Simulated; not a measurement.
W(CH)Cl3 (CHCl₃W). Total charge 0; singlet. Geometry PBE-D4/def2-SVP, basis def2-TZVP.

```xyz
6

W    -0.371    0.321    0.069
C     0.942   -0.814   -0.176
H     1.766   -1.527   -0.330
Cl    0.594    2.024    1.243
Cl   -1.917   -0.880    1.243
Cl   -1.014    0.877   -2.049
```

```
run  HOMO (eV)  LUMO (eV)
  A      -7.77      -3.08
  B      -6.47      -3.77
  C      -6.82      -3.81
  D      -7.51      -3.26
  E      -6.70      -4.09
  F      -6.34      -3.70
```

In the def2 sets W takes a core potential; there is no spin–orbit coupling. B3LYP takes the VWN-RPA correlation.

Q: The runs used B3LYP, BLYP, LDA (SPW92), PBE0, r2SCAN, revPBE. Estimate which is which.

A: A PBE0 (25 % exact exchange); B revPBE (0 % exact exchange); C r2SCAN (0 % exact exchange); D B3LYP (20 % exact exchange); E LDA (SPW92) (0 % exact exchange); F BLYP (0 % exact exchange). Exact exchange lowers occupied and raises empty levels; among semilocal functionals meta-GGAs tend to open the gap a little, and such runs are hard to tell apart. The gap grows from 2.61 eV (LDA (SPW92)) to 4.69 eV (PBE0). The restricted singlet is unstable towards broken spin symmetry in Hartree–Fock (as tested in another run); at PBE0-D4/def2-TZVP, revPBE-D4/def2-TZVP, r2SCAN-D4/def2-TZVP, B3LYP-D4/def2-TZVP and others this wasn't settled.

Time and hardware: 6 timed runs behind this (inputs of 6 atoms) needed 1.1 to 5.5 s of wall time each (median 2.8 s), on 4 threads of Arm Neoverse V2. Among them: revPBE-D4/def2-TZVP single point, 2 s; B3LYP-D4/def2-TZVP single point, 3.3 s; PBE0-D4/def2-TZVP single point, 3.3 s; r2SCAN-D4/def2-TZVP single point, 5.5 s. This isn't a like-for-like benchmark. The hosts were shared with other jobs. The program was a development build.
